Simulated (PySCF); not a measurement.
Members of one series of related molecules.

All values: CAM-B3LYP/def2-SVPD (PySCF) at GFN2-xTB geometries, gas phase, one conformer each. Core orbitals are frozen in the response; Δα² is half the sum of the squared differences of the principal polarisabilities.

Question: Rank by dipole moment, highest first.
A. `[F:1][SiH2:2][C@H:3]([SiH3:4])[CH2:5][SH:6]` with F1–Si2–C3–Si4 61°, Si2–C3–C5–S6 -65°, C3–C5–S6–H 171°
B. `[CH3:1][NH:2][C@H:3]([SiH3:4])[SiH2:5][F:6]` with C1–N2–C3–Si4 -164°, N2–C3–Si5–F6 -74°
C. `[CH3:1][C@@H:2]([SiH2:3][F:4])[SiH2:5][CH2:6][Cl:7]` with C1–C2–Si3–F4 178°, C1–C2–Si5–C6 167°, C2–Si5–C6–Cl7 -66°
D. `[CH3:1][C@@H:2]([SiH3:3])[NH:4][SiH2:5][F:6]` with C1–C2–N4–Si5 128°, C2–N4–Si5–F6 -177°
E. `[CH3:1][C@@H:2]([SiH3:3])[Si@@H:4]([F:5])[CH2:6][Cl:7]` with C1–C2–Si4–F5 -71°, C2–Si4–C6–Cl7 64°

Answer: C (2.49 D), D (2.08 D), A (1.46 D), B (0.97 D), E (0.81 D).

Question: Rank by HOMO–LUMO gap, highest first.
A. `F[SiH2][C@H](NC)[SiH3]`
B. `C[C@H]([SiH3])[SiH2]F`
C. `CN[Si@@H](F)[C@H](C)[SiH3]`
D. `C=C([SiH3])[SiH2]F`
E. `F[SiH2][C@H]([SiH3])CS`
F. `C[C@@H]([SiH3])[Si@@H](F)CCl`

Answer: B (10.56 eV), F (10.26 eV), D (9.71 eV), C (9.52 eV), E (9.10 eV), A (8.57 eV).

All values together:

```tsv
SMILES	change	formula	μ (D)	HOMO (eV)	LUMO (eV)	α (Å³)	Δα (Å³)	electrons	α per electron (Å³)
C[C@H]([SiH3])[SiH2]F	parent	C2H9FSi2	1.53	-9.75	0.81	11.31	2.07	58	0.195
C=C([SiH3])[SiH2]F	C-C bond made double	C2H7FSi2	2.15	-9.60	0.11	11.30	3.28	56	0.202
C[C@@H]([SiH3])N[SiH2]F	NH inserted into a C-Si bond	C2H10FNSi2	2.08	-8.09	0.80	12.54	2.72	66	0.190
F[SiH2][C@H]([SiH3])CS	H on C replaced by SH	C2H9FSSi2	1.46	-8.36	0.75	14.41	4.26	74	0.195
CN[Si@@H](F)[C@H](C)[SiH3]	H on Si replaced by NHCH3	C3H12FNSi2	2.46	-8.45	1.07	14.16	2.64	74	0.191
C[C@@H]([SiH2]F)[SiH2]CCl	H on Si replaced by CH2Cl	C3H10ClFSi2	2.49	-9.38	0.66	14.85	2.16	82	0.181
C[C@@H]([SiH3])[Si@@H](F)CCl	H on Si replaced by CH2Cl	C3H10ClFSi2	0.81	-9.49	0.76	14.93	3.68	82	0.182
CN[C@H]([SiH3])[SiH2]F	NH inserted into a C-C bond	C2H10FNSi2	0.97	-7.77	0.79	12.71	2.62	66	0.193
```

Conformers: `[CH3:1][C@H:2]([SiH3:3])[SiH2:4][F:5]` with C1–C2–Si4–F5 -56°; `[CH2:1]=[C:2]([SiH3:3])[SiH2:4][F:5]` with C1–C2–Si4–F5 -152°; `[CH3:1][C@@H:2]([SiH3:3])[NH:4][SiH2:5][F:6]` with C1–C2–N4–Si5 128°, C2–N4–Si5–F6 -177°; `[F:1][SiH2:2][C@H:3]([SiH3:4])[CH2:5][SH:6]` with F1–Si2–C3–Si4 61°, Si2–C3–C5–S6 -65°, C3–C5–S6–H 171°; `[CH3:1][NH:2][Si@@H:3]([F:4])[C@H:5]([CH3:6])[SiH3:7]` with C1–N2–Si3–F4 50°, N2–Si3–C5–C6 70°; `[CH3:1][C@@H:2]([SiH2:3][F:4])[SiH2:5][CH2:6][Cl:7]` with C1–C2–Si3–F4 178°, C1–C2–Si5–C6 167°, C2–Si5–C6–Cl7 -66°; `[CH3:1][C@@H:2]([SiH3:3])[Si@@H:4]([F:5])[CH2:6][Cl:7]` with C1–C2–Si4–F5 -71°, C2–Si4–C6–Cl7 64°; `[CH3:1][NH:2][C@H:3]([SiH3:4])[SiH2:5][F:6]` with C1–N2–C3–Si4 -164°, N2–C3–Si5–F6 -74°.

Give the shifts from the parent, `C[C@H]([SiH3])[SiH2]F`.

```csv
SMILES,change in μ (D),change in HOMO (eV),change in LUMO (eV),change in mean α (Å³)
C=C([SiH3])[SiH2]F,+0.62,+0.15,-0.70,-0.01
C[C@@H]([SiH3])N[SiH2]F,+0.55,+1.66,-0.01,+1.23
F[SiH2][C@H]([SiH3])CS,-0.07,+1.39,-0.06,+3.10
CN[Si@@H](F)[C@H](C)[SiH3],+0.93,+1.30,+0.26,+2.85
C[C@@H]([SiH2]F)[SiH2]CCl,+0.96,+0.37,-0.15,+3.54
C[C@@H]([SiH3])[Si@@H](F)CCl,-0.72,+0.26,-0.05,+3.62
CN[C@H]([SiH3])[SiH2]F,-0.56,+1.98,-0.02,+1.40
```

How closely does the mean polarisability follow the number of electrons in this set?

The correlation coefficient is 0.98; α per electron runs from 0.181 to 0.202 Å³.

Timing: 8 timed runs behind this (TDDFT CAM-B3LYP/def2-SVPD; inputs of 12 to 19 atoms) needed 23 s to 1.9 min of wall time each (median 61 s), on one thread of Arm Neoverse N1 or Arm Neoverse V1. The hosts were shared with other jobs.
